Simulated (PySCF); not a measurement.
## Diatomics of Se with the alkali metals

PBE0 with triple-zeta basis sets in PySCF, for the lowest determinant that a PBE0 search found; no spin–orbit coupling. De refers to high-spin ground-configuration atoms. A positive dipole means M(−)Se(+).

```csv
M,basis,state (unpaired electrons),Re (Å),ωe (cm⁻¹),De (eV),μ (D)
Li,x2c-TZVPPall,doublet (π ↑),2.271,516,2.85,-6.86
Na,def2-TZVPP,doublet (π ↑),2.605,270,2.38,-8.29
K,def2-TZVPP,doublet (π ↑),2.967,195,2.48,-10.37
Rb,def2-TZVPP,doublet (π ↑),3.128,149,2.42,-10.98
Cs,def2-TZVPP,doublet (π ↑),3.210,134,2.62,-10.69
Fr,cc-pVTZ-X2C/cc-pVTZ-DK,doublet (π ↑),3.257,123,2.46,-10.29
```

The shortest bond is that of LiSe (2.271 Å), the longest that of FrSe (3.257 Å).

The rows differ in basis set, which adds steps of its own.

Relativity is treated differently too: Li spin-free X2C; Na no relativity; K no relativity; Rb scalar-relativistic core potentials; Cs scalar-relativistic core potentials; Fr spin-free X2C.

Down a group bonds as a rule get longer and wavenumbers fall, partly through the reduced mass; this series shows no clear exception.

These are scalar-relativistic numbers at best; spin–orbit coupling would shift them, the dissociation energy most. States were picked by a PBE0 search and need not be the measured ground states.
